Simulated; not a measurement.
The geometry has D11h symmetry (within 0.05 Å) and had no frequency check at the DFT level, so a distortion to lower symmetry isn't ruled out.

Species: cyclo[22]carbon `c1c#cc#cc#cc#cc#cc#cc#cc#cc#cc#cc#1` (charge 0, multiplicity 1).

All values below come from an electronic-structure code with CAM-B3LYP-D3(BJ)/def2-SVP. No frequencies were computed at this level.

Input:
```yaml
crystal:
  periodic: [false, false, false]
  atoms:
    - { symbol: C, position_ang: [-4.288806, 1.296943, -0.00483] }
    - { symbol: C, position_ang: [-3.749687, 2.452711, -0.004766] }
    - { symbol: C, position_ang: [-2.906778, 3.409765, -0.004803] }
    - { symbol: C, position_ang: [-1.82839, 4.09059, -0.003537] }
    - { symbol: C, position_ang: [-0.601872, 4.440019, -0.001823] }
    - { symbol: C, position_ang: [0.673411, 4.429752, -0.00225] }
    - { symbol: C, position_ang: [1.894146, 4.060632, -0.000147] }
    - { symbol: C, position_ang: [2.961432, 3.362529, 0.001818] }
    - { symbol: C, position_ang: [3.788784, 2.391996, 0.00263] }
    - { symbol: C, position_ang: [4.309173, 1.227677, 0.004128] }
    - { symbol: C, position_ang: [4.480442, -0.036095, 0.003375] }
    - { symbol: C, position_ang: [4.288772, -1.296934, 0.005304] }
    - { symbol: C, position_ang: [3.749659, -2.45271, 0.005578] }
    - { symbol: C, position_ang: [2.906781, -3.409797, 0.003586] }
    - { symbol: C, position_ang: [1.828388, -4.090625, 0.003833] }
    - { symbol: C, position_ang: [0.601873, -4.440059, 0.002674] }
    - { symbol: C, position_ang: [-0.673406, -4.429773, 0.001769] }
    - { symbol: C, position_ang: [-1.894133, -4.060625, -0.000099] }
    - { symbol: C, position_ang: [-2.961401, -3.362495, -0.001926] }
    - { symbol: C, position_ang: [-3.788754, -2.391961, -0.002173] }
    - { symbol: C, position_ang: [-4.30916, -1.227649, -0.003638] }
    - { symbol: C, position_ang: [-4.480473, 0.036109, -0.004503] }
basis:
  gaussian: { orbitals: def2-svp }
hamiltonian:
  xc: cam_b3lyp
  dispersion: d3bj
relax:
  max_steps: 150
```

Output:

```
[...]
reference -22762.52608711 eV, -836.5074047069 hartree; 66, 66 occupied and 242, 242 virtual orbitals, 3673 factors
relax step  14: F+E_penalty+E_count = -22763.12459109 eV  Δ(F+E_penalty+E_count) = -6.043e-3 eV  max|allowed force component| = 4.551e-1 eV/Å  Δτ_max = 0.0071 Å  (59 SCF iters, accepted)
these checks for a lower state are left out or cut short: starts, cluster_reference, orbital_swaps, neighbouring_geometries, increment
3673 factors; integrals over basis functions are off by at most 1.7e-4 eV
981 factors; integrals over basis functions are off by at most 3.9e-7 eV
mean field evaluation 128: about -22762.5650 eV, gradient 7.0e-3 eV
mean field -22762.56499366 eV, -836.5088344964 hartree, gradient 2.9e-5 eV, S^2 0.000000; 0 other end points of the search recorded, 0 dependent functions left out
reference -22762.56519081 eV, -836.5088417413 hartree; 66, 66 occupied and 242, 242 virtual orbitals, 3673 factors
relax step  15: F+E_penalty+E_count = -22763.16407413 eV  Δ(F+E_penalty+E_count) = -3.948e-2 eV  max|allowed force component| = 1.047e0 eV/Å  Δτ_max = 0.0217 Å  (60 SCF iters, accepted)
these checks for a lower state are left out or cut short: starts, cluster_reference, orbital_swaps, neighbouring_geometries, increment
3673 factors; integrals over basis functions are off by at most 1.7e-4 eV
981 factors; integrals over basis functions are off by at most 3.8e-7 eV
mean field -22762.78057378 eV, -836.5167569197 hartree, gradient 2.5e-5 eV, S^2 0.000000; 0 other end points of the search recorded, 0 dependent functions left out
reference -22762.78077100 eV, -836.5167641673 hartree; 66, 66 occupied and 242, 242 virtual orbitals, 3673 factors
relax step  16: F+E_penalty+E_count = -22763.37951842 eV  Δ(F+E_penalty+E_count) = -2.154e-1 eV  max|allowed force component| = 1.773e0 eV/Å  Δτ_max = 0.0610 Å  (59 SCF iters, accepted)
these checks for a lower state are left out or cut short: starts, cluster_reference, orbital_swaps, neighbouring_geometries, increment
3673 factors; integrals over basis functions are off by at most 2.2e-4 eV
981 factors; integrals over basis functions are off by at most 3.8e-7 eV
mean field -22760.62540519 eV, -836.4375559348 hartree, gradient 1.4e-5 eV, S^2 0.000000; 0 other end points of the search recorded, 0 dependent functions left out
reference -22760.62560300 eV, -836.4375632042 hartree; 66, 66 occupied and 242, 242 virtual orbitals, 3673 factors
relax step  17: F+E_penalty+E_count = -22761.22311381 eV  Δ(F+E_penalty+E_count) = +2.156e0 eV  max|allowed force component| = 6.908e0 eV/Å  Δτ_max = 0.1955 Å  (48 SCF iters, rejected (line search))
these checks for a lower state are left out or cut short: starts, cluster_reference, orbital_swaps, neighbouring_geometries, increment
3673 factors; integrals over basis functions are off by at most 2.1e-4 eV
981 factors; integrals over basis functions are off by at most 4.8e-7 eV
mean field -22763.22111438 eV, -836.5329464881 hartree, gradient 1.2e-5 eV, S^2 0.000000; 0 other end points of the search recorded, 0 dependent functions left out
reference -22763.22131289 eV, -836.5329537832 hartree; 66, 66 occupied and 242, 242 virtual orbitals, 3673 factors
relax step  18: F+E_penalty+E_count = -22763.81650531 eV  Δ(F+E_penalty+E_count) = -4.370e-1 eV  max|allowed force component| = 1.539e0 eV/Å  Δτ_max = 0.0949 Å  (51 SCF iters, accepted)
these checks for a lower state are left out or cut short: starts, cluster_reference, orbital_swaps, neighbouring_geometries, increment
3673 factors; integrals over basis functions are off by at most 2.1e-4 eV
981 factors; integrals over basis functions are off by at most 4.6e-7 eV
mean field evaluation 160: about -22763.2102 eV, gradient 4.0e-1 eV
mean field -22763.21077211 eV, -836.5325664167 hartree, gradient 1.7e-5 eV, S^2 0.000000; 0 other end points of the search recorded, 0 dependent functions left out
reference -22763.21097215 eV, -836.5325737680 hartree; 66, 66 occupied and 242, 242 virtual orbitals, 3673 factors
relax step  19: F+E_penalty+E_count = -22763.79953360 eV  Δ(F+E_penalty+E_count) = +1.697e-2 eV  max|allowed force component| = 1.889e0 eV/Å  Δτ_max = 0.0952 Å  (46 SCF iters, rejected (line search))
these checks for a lower state are left out or cut short: starts, cluster_reference, orbital_swaps, neighbouring_geometries, increment
3673 factors; integrals over basis functions are off by at most 2.1e-4 eV
981 factors; integrals over basis functions are off by at most 5.2e-7 eV
mean field -22763.38097028 eV, -836.5388210840 hartree, gradient 2.4e-5 eV, S^2 0.000000; 0 other end points of the search recorded, 0 dependent functions left out
reference -22763.38116936 eV, -836.5388284001 hartree; 66, 66 occupied and 242, 242 virtual orbitals, 3673 factors
relax step  20: F+E_penalty+E_count = -22763.97412918 eV  Δ(F+E_penalty+E_count) = -1.576e-1 eV  max|allowed force component| = 3.437e-1 eV/Å  Δτ_max = 0.0318 Å  (44 SCF iters, accepted)
these checks for a lower state are left out or cut short: starts, cluster_reference, orbital_swaps, neighbouring_geometries, increment
3673 factors; integrals over basis functions are off by at most 2.1e-4 eV
981 factors; integrals over basis functions are off by at most 5.1e-7 eV
mean field -22763.38481820 eV, -836.5389624926 hartree, gradient 1.1e-5 eV, S^2 0.000000; 0 other end points of the search recorded, 0 dependent functions left out
reference -22763.38501757 eV, -836.5389698190 hartree; 66, 66 occupied and 242, 242 virtual orbitals, 3673 factors
relax step  21: F+E_penalty+E_count = -22763.97708358 eV  Δ(F+E_penalty+E_count) = -2.954e-3 eV  max|allowed force component| = 4.557e-1 eV/Å  Δτ_max = 0.0217 Å  (46 SCF iters, accepted)
these checks for a lower state are left out or cut short: starts, cluster_reference, orbital_swaps, neighbouring_geometries, increment
3673 factors; integrals over basis functions are off by at most 2.0e-4 eV
981 factors; integrals over basis functions are off by at most 4.1e-7 eV
mean field -22763.32808357 eV, -836.5368775333 hartree, gradient 2.4e-5 eV, S^2 0.000000; 0 other end points of the search recorded, 0 dependent functions left out
reference -22763.32828199 eV, -836.5368848252 hartree; 66, 66 occupied and 242, 242 virtual orbitals, 3673 factors
relax step  22: F+E_penalty+E_count = -22763.92190754 eV  Δ(F+E_penalty+E_count) = +5.518e-2 eV  max|allowed force component| = 1.002e0 eV/Å  Δτ_max = 0.0741 Å  (48 SCF iters, rejected (line search))
these checks for a lower state are left out or cut short: starts, cluster_reference, orbital_swaps, neighbouring_geometries, increment
3673 factors; integrals over basis functions are off by at most 2.1e-4 eV
981 factors; integrals over basis functions are off by at most 5.0e-7 eV
mean field evaluation 192: about -22763.3862 eV, gradient 1.8e-5 eV
mean field -22763.38619588 eV, -836.5390131214 hartree, gradient 1.8e-5 eV, S^2 0.000000; 0 other end points of the search recorded, 0 dependent functions left out
reference -22763.38639478 eV, -836.5390204306 hartree; 66, 66 occupied and 242, 242 virtual orbitals, 3673 factors
relax step  23: F+E_penalty+E_count = -22763.97920345 eV  Δ(F+E_penalty+E_count) = -2.120e-3 eV  max|allowed force component| = 6.153e-1 eV/Å  Δτ_max = 0.0207 Å  (46 SCF iters, accepted)
these checks for a lower state are left out or cut short: starts, cluster_reference, orbital_swaps, neighbouring_geometries, increment
3673 factors; integrals over basis functions are off by at most 2.0e-4 eV
981 factors; integrals over basis functions are off by at most 4.5e-7 eV
mean field -22763.38735314 eV, -836.5390556499 hartree, gradient 1.8e-5 eV, S^2 0.000000; 0 other end points of the search recorded, 0 dependent functions left out
reference -22763.38755210 eV, -836.5390629614 hartree; 66, 66 occupied and 242, 242 virtual orbitals, 3673 factors
relax step  24: F+E_penalty+E_count = -22763.98028071 eV  Δ(F+E_penalty+E_count) = -1.077e-3 eV  max|allowed force component| = 1.034e-1 eV/Å  Δτ_max = 0.0191 Å  (44 SCF iters, accepted)
these checks for a lower state are left out or cut short: starts, cluster_reference, orbital_swaps, neighbouring_geometries, increment
3673 factors; integrals over basis functions are off by at most 2.1e-4 eV
981 factors; integrals over basis functions are off by at most 4.9e-7 eV
mean field -22763.39473577 eV, -836.5393269565 hartree, gradient 2.5e-5 eV, S^2 0.000000; 0 other end points of the search recorded, 0 dependent functions left out
reference -22763.39493483 eV, -836.5393342717 hartree; 66, 66 occupied and 242, 242 virtual orbitals, 3673 factors
relax step  25: F+E_penalty+E_count = -22763.98742602 eV  Δ(F+E_penalty+E_count) = -7.145e-3 eV  max|allowed force component| = 6.095e-2 eV/Å  Δτ_max = 0.0149 Å  (45 SCF iters, accepted)
these checks for a lower state are left out or cut short: starts, cluster_reference, orbital_swaps, neighbouring_geometries, increment
3673 factors; integrals over basis functions are off by at most 2.1e-4 eV
981 factors; integrals over basis functions are off by at most 4.9e-7 eV
mean field -22763.39561910 eV, -836.5393594181 hartree, gradient 2.6e-5 eV, S^2 0.000000; 0 other end points of the search recorded, 0 dependent functions left out
reference -22763.39581806 eV, -836.5393667299 hartree; 66, 66 occupied and 242, 242 virtual orbitals, 3673 factors
relax step  26: F+E_penalty+E_count = -22763.98848554 eV  Δ(F+E_penalty+E_count) = -1.060e-3 eV  max|allowed force component| = 1.867e-2 eV/Å  Δτ_max = 0.0097 Å  (45 SCF iters, accepted)
these checks for a lower state are left out or cut short: starts, cluster_reference, orbital_swaps, neighbouring_geometries, increment
3673 factors; integrals over basis functions are off by at most 2.1e-4 eV
981 factors; integrals over basis functions are off by at most 4.8e-7 eV
mean field -22763.39566916 eV, -836.5393612578 hartree, gradient 1.5e-5 eV, S^2 0.000000; 0 other end points of the search recorded, 0 dependent functions left out
reference -22763.39586814 eV, -836.5393685702 hartree; 66, 66 occupied and 242, 242 virtual orbitals, 3673 factors
relax step  27: F+E_penalty+E_count = -22763.98850304 eV  Δ(F+E_penalty+E_count) = -1.750e-5 eV  max|allowed force component| = 1.431e-2 eV/Å  Δτ_max = 0.0059 Å  (45 SCF iters, accepted)
these checks for a lower state are left out or cut short: starts, cluster_reference, orbital_swaps, neighbouring_geometries, increment
3673 factors; integrals over basis functions are off by at most 2.1e-4 eV
981 factors; integrals over basis functions are off by at most 4.8e-7 eV
mean field evaluation 224: about -22763.3952 eV, gradient 3.8e-1 eV
mean field -22763.39570332 eV, -836.5393625131 hartree, gradient 1.7e-5 eV, S^2 0.000000; 0 other end points of the search recorded, 0 dependent functions left out
reference -22763.39590229 eV, -836.5393698254 hartree; 66, 66 occupied and 242, 242 virtual orbitals, 3673 factors
relax step  28: F+E_penalty+E_count = -22763.98854565 eV  Δ(F+E_penalty+E_count) = -4.261e-5 eV  max|allowed force component| = 2.170e-3 eV/Å  Δτ_max = 0.0035 Å  (45 SCF iters, accepted)
3673 factors; integrals over basis functions are off by at most 2.1e-4 eV
981 factors; integrals over basis functions are off by at most 4.8e-7 eV
mean field -22763.39570332 eV, -836.5393625131 hartree, gradient 1.7e-5 eV, S^2 0.000000; 1 other end points of the search recorded, 0 dependent functions left out
reference -22763.39590229 eV, -836.5393698254 hartree; 66, 66 occupied and 242, 242 virtual orbitals, 3673 factors
Total energy: -22763.98874463 eV, -836.5611563794 hartree
Atom 0 at    -4.328016     1.342878    -0.004806 Å, force    -0.000675    -0.002014     0.000093 eV/Å
Atom 1 at    -3.823867     2.463259    -0.004874 Å, force     0.001298     0.002170    -0.000513 eV/Å
Atom 2 at    -2.915478     3.470118    -0.004653 Å, force    -0.000771    -0.000534     0.000378 eV/Å
Atom 3 at    -1.885627     4.140096    -0.004057 Å, force     0.000573    -0.000145    -0.000102 eV/Å
Atom 4 at    -0.577002     4.495646    -0.002935 Å, force    -0.000197    -0.000003     0.000270 eV/Å
Atom 5 at     0.651587     4.502112    -0.001579 Å, force    -0.000252    -0.000289     0.000080 eV/Å
Atom 6 at     1.944562     4.093342     0.000078 Å, force    -0.000572     0.000775    -0.000275 eV/Å
Atom 7 at     2.981575     3.434516     0.001463 Å, force     0.000241    -0.000969    -0.000113 eV/Å
Atom 8 at     3.848268     2.391585     0.002734 Å, force     0.001254     0.000529    -0.000053 eV/Å
Atom 9 at     4.364936     1.276895     0.003632 Å, force    -0.001460     0.000320     0.000002 eV/Å
Atom 10 at     4.530478    -0.068998     0.004372 Å, force     0.001313    -0.001773     0.000455 eV/Å
Atom 11 at     4.362812    -1.286123     0.004904 Å, force    -0.001058     0.001895    -0.000313 eV/Å
Atom 12 at     3.774551    -2.507931     0.005026 Å, force     0.000544    -0.001468     0.000236 eV/Å
Atom 13 at     2.975452    -3.441164     0.004831 Å, force    -0.000207     0.001342    -0.000107 eV/Å
Atom 14 at     1.819986    -4.150952     0.004067 Å, force    -0.000613    -0.000810    -0.000253 eV/Å
Atom 15 at     0.643071    -4.503582     0.002962 Å, force     0.000777     0.000540     0.000138 eV/Å
Atom 16 at    -0.712709    -4.475842     0.001438 Å, force    -0.000047     0.000060    -0.000423 eV/Å
Atom 17 at    -1.893305    -4.135774    -0.000108 Å, force    -0.000155     0.000228     0.000741 eV/Å
Atom 18 at    -3.018820    -3.379378    -0.001536 Å, force     0.000432    -0.000797    -0.000238 eV/Å
Atom 19 at    -3.828189    -2.455063    -0.002670 Å, force    -0.000670     0.001039     0.000037 eV/Å
Atom 20 at    -4.366432    -1.210383    -0.003686 Å, force     0.000332    -0.000995    -0.000156 eV/Å
Atom 21 at    -4.547836     0.004745    -0.004402 Å, force    -0.000088     0.000899     0.000117 eV/Å
Dipole moment:    -0.000035     0.000705    -0.000000 e Å
```

Cost: very roughly 21 core-minutes.
